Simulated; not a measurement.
The strontium ion Sr3+, configuration [Ar] 3d10 4s2 4p5.

Calculated with a radial shooting solver on a logarithmic mesh with Libxc functionals: Dirac Kohn-Sham, OLYP, spin-unpolarised, spherical densities, finite nucleus; open shells fill j = l - 1/2 first; Fermi nuclear charge, rms radius 4.224 fm.

Energy parts (eV):
part                       energy
total                  -86502.198
kinetic                 89107.285
electron-nucleus      -207701.062
Hartree                 34966.626
exchange-correlation    -2875.047

Orbitals (lengths in bohr, moments of r in powers of bohr):
| orbital | occ. | eigenvalue (eV) | <1/r> | <r^4> | small-component weight |
|---|---|---|---|---|---|
| 1s1/2 | 2 | -15959.88 | 38.99 | 0.00001103 | 1.91e-02 |
| 2s1/2 | 2 | -2189.602 | 8.781 | 0.002118 | 3.84e-03 |
| 2p1/2 | 2 | -1995.829 | 8.752 | 0.001434 | 3.83e-03 |
| 2p3/2 | 4 | -1927.430 | 8.412 | 0.001573 | 3.73e-03 |
| 3s1/2 | 2 | -364.7875 | 2.938 | 0.1205 | 9.70e-04 |
| 3p1/2 | 2 | -294.3465 | 2.829 | 0.1313 | 9.18e-04 |
| 3p3/2 | 4 | -283.8276 | 2.748 | 0.1424 | 8.90e-04 |
| 3d3/2 | 4 | -160.2682 | 2.529 | 0.1797 | 7.75e-04 |
| 3d5/2 | 6 | -158.4224 | 2.508 | 0.1847 | 7.67e-04 |
| 4s1/2 | 2 | -69.1058 | 1.016 | 5.928 | 1.92e-04 |
| 4p1/2 | 2 | -51.1193 | 0.9032 | 9.588 | 1.57e-04 |
| 4p3/2 | 3 | -49.8320 | 0.8836 | 10.31 | 1.52e-04 |

The highest occupied level is 4p3/2 at -49.832 eV. The electron density at the nucleus is 6.095e+04 e/bohr^3.

Time and hardware: the run behind this took 0.13 s on one thread of Arm Neoverse N1. The host was shared with other jobs, which can slow a run.
